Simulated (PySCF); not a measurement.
Isomers of C3H6OSi, mass 86.019 u with the commonest isotopes. The calculation used PBE0-D3(BJ)/def2-SVP geometry optimisation, gas phase (PySCF 2.14.0). One conformer each, none proved a minimum here; rigid rotors.

Question: Order these by rotational constant C, smallest first.
A. `CC1=CO[SiH2]1`
B. `[CH2:1]=[CH:2][SiH2:3][CH:4]=[O:5]` with C1–C2–Si3–C4 113°, C2–Si3–C4–O5 108°
C. `[CH2:1]=[CH:2][C:3](=[O:4])[SiH3:5]` with C1–C2–C3–O4 179°

Answer: B (1776 MHz), C (2074 MHz), A (2525 MHz).

Question: Order these by rotational constant A, largest first.
A. `[CH2:1]=[CH:2][SiH2:3][CH:4]=[O:5]` with C1–C2–Si3–C4 113°, C2–Si3–C4–O5 108°
B. `[CH2:1]=[CH:2][C:3](=[O:4])[SiH3:5]` with C1–C2–C3–O4 179°
C. `CC1=CO[SiH2]1`
D. `[SiH3:1][O:2][CH:3]1[CH:4]=[CH:5]1` with Si1–O2–C3–C4 153°

Answer: D (14735 MHz), A (10364 MHz), C (8085 MHz), B (5123 MHz).

Question: Order these by out-of-plane moment Σ m c² = (Ia + Ib − Ic)/2, smallest first.
A. `[CH2:1]=[CH:2][SiH2:3][CH:4]=[O:5]` with C1–C2–Si3–C4 113°, C2–Si3–C4–O5 108°
B. `CC1=CO[SiH2]1`
C. `[CH2:1]=[CH:2][C:3](=[O:4])[SiH3:5]` with C1–C2–C3–O4 179°
D. `[SiH3:1][O:2][CH:3]1[CH:4]=[CH:5]1` with Si1–O2–C3–C4 153°

Answer: C (2.96 u·Å²), B (4.56 u·Å²), D (9.73 u·Å²), A (14.78 u·Å²).

```json
{"SMILES": "C=C[SiH2]C=O", "point group": "C1", "Ia (u·Å²)": "48.76", "Ib (u·Å²)": "265.38", "Ic (u·Å²)": "284.59", "κ": "-0.97", "μa (D)": "2.49", "μb (D)": "0.07", "μc (D)": "0.93"}
{"SMILES": "CC1=CO[SiH2]1", "point group": "–", "Ia (u·Å²)": "62.51", "Ib (u·Å²)": "146.79", "Ic (u·Å²)": "200.17", "κ": "-0.67", "μa (D)": "1.33", "μb (D)": "0.88", "μc (D)": "0.00"}
{"SMILES": "C=CC(=O)[SiH3]", "point group": "near Cs", "Ia (u·Å²)": "98.66", "Ib (u·Å²)": "150.90", "Ic (u·Å²)": "243.64", "κ": "-0.16", "μa (D)": "1.39", "μb (D)": "2.42", "μc (D)": "0.02"}
{"SMILES": "[SiH3]OC1C=C1", "point group": "C1", "Ia (u·Å²)": "34.30", "Ib (u·Å²)": "230.37", "Ic (u·Å²)": "245.21", "κ": "-0.98", "μa (D)": "1.01", "μb (D)": "0.77", "μc (D)": "0.35"}
```

Cost: 4 timed runs behind this (PBE0-D3(BJ)/def2-SVP geometry optimisation; inputs of 11 atoms) took 22 to 23 s of wall time each, on one thread of Arm Neoverse V1 or Arm Neoverse V2 (where recorded). Some hosts were shared, so the times are rough.
